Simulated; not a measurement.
The numbers below are computed, except where a source is named.
All-electron atom: Ac LXXXV in [He] 2s2 2p1 (the NIST ground configuration). Level of theory: Dirac Kohn-Sham, LB94 model potential, spin-unpolarised, spherical densities, finite nucleus; open shells fill j = l - 1/2 first; Fermi nuclear charge, rms radius 5.6697 fm (a radial shooting solver on a logarithmic mesh with Libxc functionals).

Normalised radial functions P(r) = r R(r) (large component), r in bohr:

```
   r/bohr * 2p1/2, o 2p3/2 (the largest magnitude, 4.29, reaches the edge; | marks zero, & curves that meet)
0.0008225 o *
0.0009887 o *
 0.001188 o  *
 0.001429 |o *
 0.001731 |o  *
 0.002081 |o  *
 0.002501 |o   *
 0.003006 | o    *
 0.003642 |  o    *
 0.004378 |   o     *
 0.005263 |    o      *
 0.006377 |      o       *
 0.007665 |        o        *
 0.009213 |           o         *
  0.01107 |               o          *
  0.01342 |                    o          *
  0.01613 |                         o           *
  0.01939 |                               o          *
   0.0233 |                                      o         *
  0.02824 |                                            o       *
  0.03394 |                                                 o    *
   0.0408 |                                                   o  *
  0.04904 |                                                  *o
  0.05942 |                                           *   o
  0.07142 |                                  *    o
  0.08585 |                       *      o
    0.104 |              *    o
    0.125 |       *   o
   0.1503 |  *  o
   0.1807 |*o
```

2p1/2: eigenvalue -29177 eV, 0 radial nodes, <r> = 0.0463 bohr, 90 % of the charge inside 0.0778 bohr. 2p3/2 (empty): eigenvalue -25596 eV, 0 radial nodes, <r> = 0.0555 bohr, 90 % of the charge inside 0.0896 bohr.

Time and hardware: the run behind this took 0.03 s of wall time on one thread (processor not recorded).
